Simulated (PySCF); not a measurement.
H8Si3, charge +2, singlet, geometry from GFN2-xTB of the parent state (a state made from the parent by changing its charge); PySCF with MP2/6-31G**.

PySCF was given this input:
```python
from pyscf import gto, scf, mp

mol = gto.M(
    atom='''
Si    1.84434748    0.77811444   -0.03231500
Si    0.16416537   -0.81270586   -0.09228709
Si   -1.99843538   -0.01529745    0.11893695
H     3.19901703    0.23312390   -0.14758428
H     1.70184530    1.75355602   -1.11706786
H     1.81606434    1.54371778    1.21735150
H     0.41379658   -1.82450880    0.94977864
H     0.27643206   -1.59248980   -1.33779706
H    -2.32028977    0.95246609   -0.93389650
H    -2.19373438    0.68155636    1.39358787
H    -3.03421581   -1.04897755    0.05493974
''',
    basis='6-31g**',
    charge=2,
    verbose=4,
)

mf = scf.RHF(mol)
mf.kernel()

pt = mp.MP2(mf)
pt.kernel()
print('E(MP2) = %.10f' % pt.e_tot)
mf.analyze()
```

Output, abridged:

```
PySCF version 2.14.0

[INPUT] verbose = 4
[INPUT] num. atoms = 11
[INPUT] num. electrons = 48
[INPUT] charge = 2
[INPUT] spin (= nelec alpha-beta = 2S) = 0
[INPUT] symmetry False subgroup None
[INPUT] Mole.unit = angstrom
[INPUT] Symbol           X                Y                Z      unit          X                Y                Z       unit  Magmom
[INPUT]  1 Si     1.844347480000   0.778114440000  -0.032315000000 AA    3.485311615732   1.470423185169  -0.061066499715 Bohr   0.0
[INPUT]  2 Si     0.164165370000  -0.812705860000  -0.092287090000 AA    0.310227588438  -1.535791495229  -0.174397324933 Bohr   0.0
[INPUT]  3 Si    -1.998435380000  -0.015297450000   0.118936950000 AA   -3.776495545841  -0.028907990904   0.224758261591 Bohr   0.0
[INPUT]  4 H      3.199017030000   0.233123900000  -0.147584280000 AA    6.045266054520   0.440540324090  -0.278893869491 Bohr   0.0
[INPUT]  5 H      1.701845300000   1.753556020000  -1.117067860000 AA    3.216021523378   3.313740621882  -2.110952317954 Bohr   0.0
[INPUT]  6 H      1.816064340000   1.543717780000   1.217351500000 AA    3.431864227189   2.917203817822   2.300460932328 Bohr   0.0
[INPUT]  7 H      0.413796580000  -1.824508800000   0.949778640000 AA    0.781962207482  -3.447821943859   1.794821508562 Bohr   0.0
[INPUT]  8 H      0.276432060000  -1.592489800000  -1.337797060000 AA    0.522380885449  -3.009369578163  -2.528070053648 Bohr   0.0
[INPUT]  9 H     -2.320289770000   0.952466090000  -0.933896500000 AA   -4.384712194930   1.799900053035  -1.764808613690 Bohr   0.0
[INPUT] 10 H     -2.193734380000   0.681556360000   1.393587870000 AA   -4.145557168243   1.287954858855   2.633499404816 Bohr   0.0
[INPUT] 11 H     -3.034215810000  -1.048977550000   0.054939740000 AA   -5.733836883725  -1.982280280317   0.103821061955 Bohr   0.0

nuclear repulsion = 193.835707915926
number of shells = 48
number of NR pGTOs = 209
number of NR cGTOs = 94
basis = 6-31g**
ecp = {}

******** <class 'pyscf.scf.hf.RHF'> ********
method = RHF
initial guess = minao
damping factor = 0
level_shift factor = 0
DIIS = <class 'pyscf.scf.diis.CDIIS'>
diis_start_cycle = 1
diis_space = 8
diis_damp = 0
SCF conv_tol = 1e-09
SCF conv_tol_grad = None
SCF max_cycles = 50
direct_scf = True
direct_scf_tol = 1e-13
Set gradient conv threshold to 3.16228e-05
Initial guess from minao.
init E= -870.972876971163
  HOMO = -0.323437232954962  LUMO = -0.29085980077709  gap/eV = 0.88648
cycle= 1 E= -870.237361514809  delta_E= 0.736  |g|= 0.592  |ddm|= 2.49
  HOMO = -0.897623202248308  LUMO = -0.712760815659615  gap/eV = 5.03036
cycle= 2 E= -870.394895842404  delta_E= -0.158  |g|= 0.161  |ddm|= 1.12
  HOMO = -0.826467251391001  LUMO = -0.585354482216632  gap/eV = 6.56101
cycle= 3 E= -870.407140371384  delta_E= -0.0122  |g|= 0.0388  |ddm|= 0.259
  HOMO = -0.832164090209901  LUMO = -0.584459274774265  gap/eV = 6.74039
cycle= 4 E= -870.408097921645  delta_E= -0.000958  |g|= 0.0089  |ddm|= 0.0858
  HOMO = -0.833226196753373  LUMO = -0.584674965425277  gap/eV = 6.76342
cycle= 5 E= -870.40820864455  delta_E= -0.000111  |g|= 0.00327  |ddm|= 0.0272
  HOMO = -0.833353964461362  LUMO = -0.584667753165548  gap/eV = 6.76710
cycle= 6 E= -870.408235058016  delta_E= -2.64e-05  |g|= 0.00159  |ddm|= 0.012
  HOMO = -0.833116122356421  LUMO = -0.584526863212135  gap/eV = 6.76446
cycle= 7 E= -870.408244671106  delta_E= -9.61e-06  |g|= 0.000465  |ddm|= 0.00971
  HOMO = -0.833035305220872  LUMO = -0.584576479439753  gap/eV = 6.76091
cycle= 8 E= -870.408245404397  delta_E= -7.33e-07  |g|= 7.19e-05  |ddm|= 0.00306
  HOMO = -0.833034919072688  LUMO = -0.584587993762007  gap/eV = 6.76059
cycle= 9 E= -870.408245414392  delta_E= -9.99e-09  |g|= 9.93e-06  |ddm|= 0.00035
  HOMO = -0.833034599142825  LUMO = -0.584589047755058  gap/eV = 6.76055
cycle= 10 E= -870.408245414503  delta_E= -1.11e-10  |g|= 2.23e-06  |ddm|= 3.44e-05
  HOMO = -0.8330345363762  LUMO = -0.584589006785465  gap/eV = 6.76055
Extra cycle  E= -870.408245414514  delta_E= -1.16e-11  |g|= 1.17e-06  |ddm|= 5.45e-06
converged SCF energy = -870.408245414514

******** <class 'pyscf.mp.mp2.RMP2'> ********
nocc = 24, nmo = 94
E(RMP2) = -870.720640078351  E_corr = -0.312394663837063
E(SCS-RMP2) = -870.745580792448  E_corr = -0.337335377934083
E_corr(same-spin) = -0.0433133292350679
E_corr(oppo-spin) = -0.269081334601995
E(MP2) = -870.7206400784
**** SCF Summaries ****
Total Energy =                        -870.408245414514226
Nuclear Repulsion Energy =             193.835707915925553
One-electron Energy =                -1572.461122923602716
Two-electron Energy =                  508.217169593162964
Two-electron Coulomb Energy =          571.623307623349433
DFT Exchange-Correlation Energy =      -63.406138030186469
HOMO-LUMO gap [eV] =                     6.760547210636812
**** MO energy ****
MO #1   energy= -69.2372284574928  occ= 2
MO #2   energy= -69.1891942218884  occ= 2
MO #3   energy= -69.1891866230766  occ= 2
MO #4   energy= -6.60725273292341  occ= 2
MO #5   energy= -6.55730286658468  occ= 2
MO #6   energy= -6.55729957580929  occ= 2
MO #7   energy= -4.71257345415761  occ= 2
MO #8   energy= -4.70855943476938  occ= 2
MO #9   energy= -4.70785040153787  occ= 2
MO #10  energy= -4.66309208743096  occ= 2
MO #11  energy= -4.66308030059839  occ= 2
MO #12  energy= -4.65975061869499  occ= 2
MO #13  energy= -4.65974551119866  occ= 2
MO #14  energy= -4.6593540206232   occ= 2
MO #15  energy= -4.65935200872955  occ= 2
MO #16  energy= -1.20640037011863  occ= 2
MO #17  energy= -1.11520054487619  occ= 2
MO #18  energy= -1.05652185295046  occ= 2
MO #19  energy= -0.911464432869888 occ= 2
MO #20  energy= -0.884902908489964 occ= 2
MO #21  energy= -0.86715561813993  occ= 2
MO #22  energy= -0.859219980813178 occ= 2
MO #23  energy= -0.848669436736432 occ= 2
MO #24  energy= -0.8330345363762   occ= 2
MO #25  energy= -0.584589006785465 occ= 0
MO #26  energy= -0.275864276470028 occ= 0
MO #27  energy= -0.262802463661026 occ= 0
MO #28  energy= -0.231692475735868 occ= 0
MO #29  energy= -0.217862018327494 occ= 0
MO #30  energy= -0.208787632498429 occ= 0
MO #31  energy= -0.142683579632855 occ= 0
MO #32  energy= -0.13645943102211  occ= 0
 ** Mulliken pop on meta-lowdin orthogonal AOs  **
 ** Mulliken pop  **
 ** Mulliken atomic charges  **
charge of    0Si =      0.62083
charge of    1Si =      0.55037
charge of    2Si =      0.62083
charge of    3H =      0.07509
charge of    4H =      0.00791
charge of    5H =      0.00668
charge of    6H =      0.01431
charge of    7H =      0.01431
charge of    8H =      0.00668
charge of    9H =      0.00791
charge of   10H =      0.07509

WARN: System has nonzero charge 2; the dipole moment is origin-dependent.
Location of origin: [0. 0. 0.]

Dipole moment(X, Y, Z, Debye):  0.13792, -0.68278, -0.07753
```
